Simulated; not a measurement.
# Which is lower?

Two relaxed structures of CH₄BFSi, closed shell (PBE0-D4/def2-TZVP; forces vanish, vibrations not checked).

A:

| atom | x (Å) | y (Å) | z (Å) |
| --- | --- | --- | --- |
| B1 | -0.8405 | 1.3146 | -0.1016 |
| Si2 | -0.0252 | -0.2852 | -0.4834 |
| C3 | 1.0396 | -1.2564 | 0.6792 |
| F4 | -0.6440 | -1.2260 | -1.6235 |
| H5 | 1.9134 | -1.6624 | 0.1652 |
| H6 | -1.0594 | 2.4724 | -0.0393 |
| H7 | 0.4809 | -2.0829 | 1.1240 |
| H8 | 1.3859 | -0.5994 | 1.4807 |

B:

B1  (-0.782, 1.370, -0.516)
Si2  (-0.065, -0.450, -0.431)
C3  (0.854, -1.017, 0.892)
F4  (-0.359, -1.435, -1.653)
H5  (-1.427, 1.787, -1.427)
H6  (-0.538, 2.072, 0.417)
H7  (1.282, -2.005, 1.012)
H8  (1.035, -0.321, 1.705)
(Å)

Program: an electronic-structure code. Basis: def2-TZVPP. Cores are frozen in the correlated methods. B3LYP uses VWN-RPA correlation.

**Question.** Which structure is lower at CCSD(T), and by how much? (To be estimated.)

**Answer.** Computed: B, by 18.15 kcal/mol (electronic energy, against the other). By their contacts, A is CH₄BFSi ([BH][Si]([CH3])[F]) and B is CH₄BFSi ([BH2][Si]([CH2])[F]).

All methods give the same order:

```csv
method,E(B) − E(A) (kcal/mol)
PBE-D4,-19.71
r2SCAN-D4,-19.94
PBE0-D4,-17.85
B3LYP-D4,-19.75
wB97M-V,-17.32
HF,-16.78
MP2,-19.62
CCSD,-17.15
CCSD(T),-18.15
```

T1 diagnostic: at most 0.019. The restricted Hartree–Fock reference is unstable towards an unrestricted one at one or more of these structures.

Labels in which every atom is bracketed show which atoms are joined, not bond orders.

For scale, one of the runs: CCSD(T)/def2-TZVPP, 191 basis functions, launched by `dft run in.yaml --threads 2 --pin off --events-out ev --progress --plain --max-ram 4352MiB`. The run took 44 s on 2 CPU threads of an Arm Neoverse V2 (shared host), with 2.1 GiB of host memory at its peak.
